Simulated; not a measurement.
`Cl[SiH]1CBC1` + `[SiH3]SS` → `B1C[SiH2]C1` + `SS[SiH2]Cl`  (redistribution)

Calculated with an electronic-structure code (gas phase, PBE0-D4/def2-TZVP geometries, no zero-point term in ΔE). CBS: MP2 limit from def2 TZ/QZ plus the TZ coupled-cluster correction, frozen cores. Functionals use def2-TZVPP. Each species was taken in one conformer, which may not be the lowest.

`Cl[SiH]1CBC1`:

Cartesian coordinates in Å:
```
Cl -1.619 -0.959 2.156
Si -0.139 -0.032 1.064
C 0.681 -1.055 -0.287
B 0.560 0.315 -1.038
C -0.695 1.007 -0.403
H 0.762 0.623 2.038
H -0.133 -1.740 -0.565
H 1.616 -1.601 -0.210
H 1.432 0.863 -1.647
H -1.625 0.496 -0.691
H -0.841 2.082 -0.418
```

`[SiH3]SS`:

Cartesian coordinates in Å:
```
Si -0.297 0.877 0.407
S 0.842 -0.879 0.868
S 0.090 -2.076 -0.637
H -1.748 0.578 0.468
H 0.058 1.370 -0.947
H 0.072 1.887 1.434
H 0.983 -1.756 -1.593
```

`B1C[SiH2]C1`:

Z-matrix (Å, degrees):
```
Si
C 1 1.913
B 1 2.183 2 44.0
C 1 1.913 2 81.8 3 -26.3
H 1 1.483 2 116.3 3 89.1
H 1 1.484 2 115.1 3 -140.2
H 2 1.085 1 125.4 3 -120.0
H 2 1.095 1 100.6 3 114.3
H 3 1.198 1 128.4 2 109.6
H 4 1.085 1 125.4 2 146.3
H 4 1.095 1 100.6 2 -88.0
```

`SS[SiH2]Cl`:

```xyz
7

S    -1.246   -0.975    1.520
S    -1.380    0.659    0.264
Si    0.646    0.674   -0.387
Cl    1.077   -0.967   -1.541
H    -1.463   -1.929    0.596
H     0.806    1.886   -1.224
H     1.559    0.651    0.773
```

```csv
level,ΔE (kJ/mol)
ωB97X-V,3.4
PBE,-0.6
HF/def2-TZVPP,10.2
SCS-MP2/def2-TZVPP,2.3
```

Q: What does CCSD(T)/CBS give? (Best estimate.)

A: the program gave: +0.1 kJ/mol. The listed levels differ from it by 3.3, -0.7, 10.1, 2.2 kJ/mol.

Largest T1 diagnostic among the species: 0.012.

In def2-TZVPP, CCSD(T) changes the Hartree–Fock value by −8.6 kJ/mol (the triples alone add −1.7 kJ/mol) and MP2 changes it by −9.6 kJ/mol.

CCSD(T)/CBS has its own doubt, a few kJ/mol and more with outer-core shells, so smaller differences from it don't rank the levels.

Wall times of runs on species here (7 to 11 atoms): PBE0-D4/def2-TZVPP single point (4 runs), 2.5 to 6 s each on 2 to 4 threads; wB97X-V/def2-TZVPP single point (4 runs), 5.5 to 15 s each on 2 to 4 threads; PBE0-D4/def2-TZVP relaxation (4 runs), 18 to 42 s each on 2 to 4 threads; PBE0-D4/def2-TZVP vibrational analysis (3 runs), 69 s to 3.4 min each on 2 threads; CCSD(T)/def2-TZVPP single point (4 runs), 28 s to 9.8 min each on 2 to 4 threads. They ran on Arm Neoverse V1 or Intel Xeon 6975P-C. The hosts were shared with other jobs. The program was a development build.
